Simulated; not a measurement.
The numbers below are computed, except where a source is named.
All-electron atom: K15+ in [He] 2s1.75 3d0.25 (fractional occupations, a model configuration).

Code: a radial shooting solver on a logarithmic mesh with Libxc functionals. Model: scalar-relativistic Kohn-Sham, LDA (Slater exchange, Perdew-Wang correlation), spin-polarised, spherical densities, finite nucleus; open shells are filled with parallel spins first; Fermi nuclear charge, rms radius 3.4349 fm.

Energy parts (Ry):
part                       energy
total                  -835.17913
kinetic                 842.09877
electron-nucleus      -1734.75466
Hartree                  84.07962
exchange-correlation    -26.60287

Orbitals (lengths in bohr, moments of r in powers of bohr; <r^-3> diverges for s and p1/2; r(90%) holds 90 % of the orbital's charge):
orbital  occ.  eigenvalue (Ry)  <r^-3>  r(90%)
1s up       1        -316.0405       -   0.144
1s down     1        -315.9514       -   0.144
2s up       1        -69.27298       -   0.521
2s down  0.75        -68.96677       -   0.521
2p up       0        -66.29351   220.3   0.472
2p down     0        -66.01910   220.9   0.471
3s up       0        -28.80929       -    1.15
3s down     0        -28.56035       -    1.16
3d up    0.25        -27.13335   10.73   0.982
3d down     0        -26.84938   10.68   0.986

The highest occupied level is 3d up at -369.17 eV. The configuration is held as typed, so some empty levels lie below it. Spin moment in Bohr magnetons: 0.5. The electron density at the nucleus is 5243 e/bohr^3 (large components only). The density falls to 0.001 e/bohr^3 at r = 1.32 bohr.

Timing: the run behind this took 0.06 s of wall time on one thread of Arm Neoverse V2. The host was shared, so the time is rough.
